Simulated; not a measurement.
Species: the krypton ion Kr4+. Configuration: [Ar] 3d10 4s1 4p2 4d1 (not the ground configuration). All-electron calculation, Dirac Kohn-Sham, AM05, spin-unpolarised, spherical densities, finite nucleus; open shells are shared between the two j in proportion to 2j + 1; Fermi nuclear charge, rms radius 4.1884 fm. Program: a radial shooting solver on a logarithmic mesh with Libxc functionals.

Normalised radial functions P(r) = r R(r) (large component), r in bohr:

```
   r/bohr * 4p3/2 (the largest magnitude, 0.901, reaches the edge; | marks zero)
 0.001611                             *
 0.002131                             *
 0.002842                             *
 0.003761                             *
 0.005016                             *
 0.006637                             *
 0.008852                             *
  0.01171                             |*
  0.01562                             |*
  0.02067                             | *
  0.02757                             |  *
  0.03648                             |   *
  0.04865                             |     *
  0.06437                             |      *
  0.08585                             |       *
   0.1136                             |       *
   0.1515                             |    *
   0.2005                            *|
   0.2674                     *       |
   0.3538                *            |
   0.4718                 *           |
   0.6243                          *  |
   0.8327                             |          *
    1.102                             |                      *
    1.469                             |                          *
    1.944                             |                    *
    2.593                             |          *
    3.431                             |   *
    4.576                             |*
    6.055                             *
    8.076                             *
    10.69                             *
```

4p3/2: eigenvalue -58.502 eV, 2 radial nodes at r = 0.195, 0.667 bohr, <r> = 1.58 bohr, 90 % of the charge inside 2.32 bohr.

The calculation behind this needed 0.15 s (wall time) on one thread (processor not recorded).
